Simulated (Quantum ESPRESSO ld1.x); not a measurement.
Values are calculated unless marked as measured or tabulated.
All-electron atom: Po II in [Hg] 6p3 (the NIST ground configuration). Code: ld1.x of Quantum ESPRESSO 7.5. Model: scalar-relativistic Kohn-Sham, LDA (Slater exchange, Perdew-Zunger correlation), spin-polarised, spherical densities, point nucleus; open shells are filled with parallel spins first.

X-ray form factor f0, the Fourier transform of the density (f0(0) = 83):

sin(theta)/lambda (1/angstrom)  f0 (electrons)
0.05                                    81.894
0.1                                     78.971
0.15                                    75.076
0.2                                     70.931
0.25                                    66.904
0.3                                     63.112
0.4                                     56.255
0.5                                     50.335
0.6                                     45.302
0.8                                     37.376
1                                       31.285
1.25                                    25.265
1.5                                     20.787
2                                       15.635

The run behind this took 1.8 s of wall time on one thread (processor not recorded).
